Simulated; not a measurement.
C3H9Ga, SMILES `C[CH](C)[GaH2]`, relaxed with RKS PBE0-D4/def2-TZVP in the Gaussian-basis code of the program from a GFN2-xTB geometry. The force threshold is 0.005 eV/Å; the program also tests the step.

The species carries charge 0 and has multiplicity 1.

Start:

```xyz
13

C     0.396    1.169    0.759
C     0.444    0.005   -0.235
C     0.442   -1.342    0.501
Ga   -1.212    0.186   -1.446
H    -0.575    1.196    1.263
H     1.172    1.076    1.520
H     0.532    2.121    0.239
H     1.374    0.067   -0.818
H     1.320   -1.432    1.144
H     0.453   -2.169   -0.213
H    -0.449   -1.438    1.124
H    -2.469    1.032   -0.954
H    -1.427   -0.471   -2.884
```

(1) How much energy does the relaxation release, and in how many steps? (Estimate.)

(2) Which bonds change most? (Best estimate.)

(3) Give the relaxed structure. (An estimate is asked.)

Answers

(1) The program gave: 9.50 kJ/mol, in 37 steps, 4 of them rejected.

(2) The calculation gave: C2–Ga4 from 2.060 to 1.986 Å; Ga4–H13 from 1.595 to 1.577 Å; Ga4–H12 from 1.593 to 1.577 Å; C2–C3 from 1.535 to 1.525 Å.

(3) Computed: 
```xyz
13

C     0.320    1.138    0.877
C     0.328    0.063   -0.205
C     0.489   -1.333    0.386
Ga   -1.219    0.203   -1.443
H    -0.522    1.009    1.564
H     1.233    1.097    1.482
H     0.245    2.145    0.459
H     1.191    0.252   -0.862
H     1.404   -1.407    0.985
H     0.535   -2.106   -0.385
H    -0.345   -1.586    1.049
H    -1.925    1.592   -1.685
H    -1.735   -1.067   -2.222
```

Wall-clock times of runs on this molecule (13 atoms): PBE0-D4/def2-TZVP relaxation, 1.8 min; PBE0-D4/def2-TZVP vibrational analysis, 2.5 min. They ran on 4 threads of Arm Neoverse V2. The hosts were shared, and the program was a development build.
